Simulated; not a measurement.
Reaction (redistribution): `F[SiH2][InH2]` + `C=[C](F)[GaH2]` → `C=[C]([GaH2])[InH2]` + `F[SiH2]F`

Gas-phase electronic energies from the program, PBE0-D4/def2-TZVP geometries. CBS: MP2 limit from def2 TZ/QZ plus the TZ coupled-cluster correction, frozen cores. This one scheme is used for every species. DFT in def2-TZVPP. B3LYP here is the variant with VWN-RPA as its local correlation; programs differ in this. def2 core potentials past Kr. For Ga, In outer-core shells are correlated without core-valence functions, which leaves a few kJ/mol of doubt a bond. Scalar relativity is left out up to krypton.

```json
{"level": "LDA (SPW92)", "ΔE (kJ/mol)": "-155.9", "difference from CCSD(T)/CBS": "49.9"}
{"level": "PBE-D4", "ΔE (kJ/mol)": "-159.6", "difference from CCSD(T)/CBS": "46.2"}
{"level": "B3LYP-D4", "ΔE (kJ/mol)": "-180.0", "difference from CCSD(T)/CBS": "25.8"}
{"level": "r2SCANh-D4", "ΔE (kJ/mol)": "-181.5", "difference from CCSD(T)/CBS": "24.3"}
{"level": "CAM-B3LYP-D4", "ΔE (kJ/mol)": "-182.7", "difference from CCSD(T)/CBS": "23.1"}
{"level": "BLYP", "ΔE (kJ/mol)": "-165.3", "difference from CCSD(T)/CBS": "40.5"}
{"level": "r2SCANh", "ΔE (kJ/mol)": "-180.6", "difference from CCSD(T)/CBS": "25.2"}
{"level": "r2SCAN0", "ΔE (kJ/mol)": "-184.0", "difference from CCSD(T)/CBS": "21.8"}
{"level": "LC-ωPBE", "ΔE (kJ/mol)": "-174.3", "difference from CCSD(T)/CBS": "31.5"}
{"level": "RPA@PBE/def2-TZVPP", "ΔE (kJ/mol)": "-199.0", "difference from CCSD(T)/CBS": "6.8"}
{"level": "CCSD(T)/def2-SVP", "ΔE (kJ/mol)": "-174.0", "difference from CCSD(T)/CBS": "31.8"}
{"level": "SCS-MP2/def2-TZVPP", "ΔE (kJ/mol)": "-216.4", "difference from CCSD(T)/CBS": "-10.6"}
{"level": "CCSD(T)/def2-TZVPP", "ΔE (kJ/mol)": "-203.3", "difference from CCSD(T)/CBS": "2.5"}
{"level": "HF/def2-QZVPP", "ΔE (kJ/mol)": "-199.6", "difference from CCSD(T)/CBS": "6.2"}
{"level": "MP2/def2-QZVPP", "ΔE (kJ/mol)": "-225.8", "difference from CCSD(T)/CBS": "-20.0"}
{"level": "MP2/CBS(def2)", "ΔE (kJ/mol)": "-226.1", "difference from CCSD(T)/CBS": "-20.3"}
{"level": "CCSD(T)/CBS", "ΔE (kJ/mol)": "-205.8", "difference from CCSD(T)/CBS": "0"}
```

Largest T1 diagnostic among the species: 0.014.

From BLYP to BHLYP (50 % exact exchange), in def2-TZVPP and without D4, ΔE moves by −21.9 kJ/mol. In def2-TZVPP, CCSD(T) changes the Hartree–Fock value by −5.8 kJ/mol (the triples alone add −1.4 kJ/mol) and MP2 changes it by −26.1 kJ/mol. The D4 term adds −5.6 kJ/mol with B3LYP and −3.0 kJ/mol with PBE0; it sums over pairs of atoms, weighted by their polarisabilities, and B3LYP, whose exchange is more repulsive, gets the larger term.

CCSD(T)/CBS has its own doubt, a few kJ/mol and more with outer-core shells, so smaller differences from it don't rank the levels.

Wall times of runs on species here (5 to 10 atoms): PBE-D4/def2-TZVPP single point (4 runs), 0.55 to 5.5 s each on 2 to 4 threads; PBE0-D4/def2-TZVPP single point (4 runs), 0.6 to 7.5 s each on 2 to 4 threads; CCSD(T)/def2-SVP single point (4 runs), 0.3 to 19 s each on 2 to 4 threads; CCSD(T)/def2-QZVPP single point, 11 s on 4 threads; PBE0-D4/def2-TZVP relaxation (4 runs), 2.6 s to 1.7 min each on 2 to 4 threads; PBE0-D4/def2-TZVP vibrational analysis (4 runs), 4.1 s to 6.4 min each on 2 to 4 threads. They ran on Arm Neoverse V1 or Arm Neoverse V2. The hosts were shared, and the program was a development build.
